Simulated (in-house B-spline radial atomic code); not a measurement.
## RPA and G0W0 on HSE06: Fl⁸⁺

Configuration [Rn] 5f14 6d5 7s1, highest spin, mean-field start HSE06. Computed with an all-electron radial atomic-structure program (B-spline basis): all electrons, scalar-relativistic (spin-free one-electron X2C), finite nucleus, each spin shell either full or empty, empty states to l = 9 with an (l + 1/2)⁻⁴ tail; G0W0 by contour deformation at full frequency.

The configuration is carried over from the isoelectronic series.

Without the two-electron picture change, the correlation of inner shells comes somewhat too large for so heavy an element.

Command:
```bash
python run_gw.py task.json out
```
Settings (radii: box in bohr, nucleus in fm):
```
Z                        114
electrons                106
configuration            [Rn] 5f14 6d5 7s1
hamiltonian              x2c
method                   hse06
lmax                     9
rms_radius               6.10357
spin_polarised           True
box_radius               7.7
intervals                65
ion_configuration        [Rn] 5f14 6d5
```

Run time, properties included: 39 s on 1 thread of Arm Neoverse N1, on a shared host.

Energies (hartree):

```json
{"term": "mean-field total", "value": "-49345.69434"}
{"term": "Hartree-Fock functional on these orbitals", "value": "-49330.45363"}
{"term": "direct second order", "value": "-11.681"}
{"term": "second-order exchange", "value": "2.8268"}
{"term": "SOSEX correction", "value": "2.7043"}
```

Q: What is the RPA correlation energy, and what remains with SOSEX?

A: RPA gives -10.464 hartree (-2.69 eV per electron); RPA + SOSEX gives -7.7597, and the second-order doubles -8.8542 hartree (no singles). RPA lacks exchange-type terms and so overcorrelates at short range.

Quasi-particle levels (eV):

```csv
level,occupied,mean field,Σx - vxc,Σc,QP weight,G0W0
7s up,yes,-107.83,-3.91,?,?,?
6d up,yes,-122.22,-6.57,-0.64,0.971,-129.43
6p down,yes,-187.32,-7.75,-0.73,0.964,-195.80
6d down,no,-113.27,8.65,-3.43,0.971,-108.05
```

G0W0 = mean field + (Σx - vxc) + Σc, with Σc (partial-wave tail included) taken at the quasi-particle energy. Only the outer levels were computed. Levels of low weight are left out.

Q: Where does G0W0 put 7s up?

A: At -113.63 eV, with Σc = -1.89 eV and a quasi-particle weight of 0.979.

Q: What does it cost to remove one electron (to [Rn] 5f14 6d5) by differences of total energies, each species on its own start (correlation terms add to the Hartree-Fock functional)?

A: HSE06 112.80 eV, Hartree-Fock functional 111.41 eV, + RPA 113.40 eV, + RPA + SOSEX 112.85 eV, + second order 113.94 eV.
